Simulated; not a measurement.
P4+, configuration [Ne] 3s1. All-electron calculation, scalar-relativistic Kohn-Sham, MS2 meta-GGA, spin-unpolarised, spherical densities, finite nucleus; meta-GGA in the generalised Kohn-Sham scheme; Fermi nuclear charge, rms radius 3.1889 fm. Program: a radial shooting solver on a logarithmic mesh with Libxc functionals.

Unscreened Slater integrals over Kohn-Sham orbitals (cm^-1). Empty in this configuration: 3p.

| integral | value |
|---|---|
| F0(3s,3s) | 122570 |
| F0(3s,2p) | 160800 |
| G1(3s,2p) | 12888 |
| F0(3s,2s) | 159540 |
| G0(3s,2s) | 10216 |
| F0(3s,1s) | 176860 |
| G0(3s,1s) | 5237.9 |
| F0(3s,3p) | 117610 |
| G1(3s,3p) | 79413 |
| F0(2p,2p) | 418820 |
| F2(2p,2p) | 193550 |
| F0(2p,2s) | 399580 |
| G1(2p,2s) | 238250 |
| F0(2p,1s) | 586940 |
| G1(2p,1s) | 81730 |
| F0(2p,3p) | 151980 |
| F2(2p,3p) | 28742 |
| G0(2p,3p) | 11954 |
| G2(2p,3p) | 11956 |
| F0(2s,2s) | 387020 |
| F0(2s,1s) | 546000 |
| G0(2s,1s) | 44847 |
| F0(2s,3p) | 150230 |
| G1(2s,3p) | 9332.7 |
| F0(1s,1s) | 1997300 |
| F0(1s,3p) | 168290 |
| G1(1s,3p) | 9019.1 |
| F0(3p,3p) | 113300 |
| F2(3p,3p) | 58643 |

The run behind this needed 0.05 s on one thread (processor not recorded).
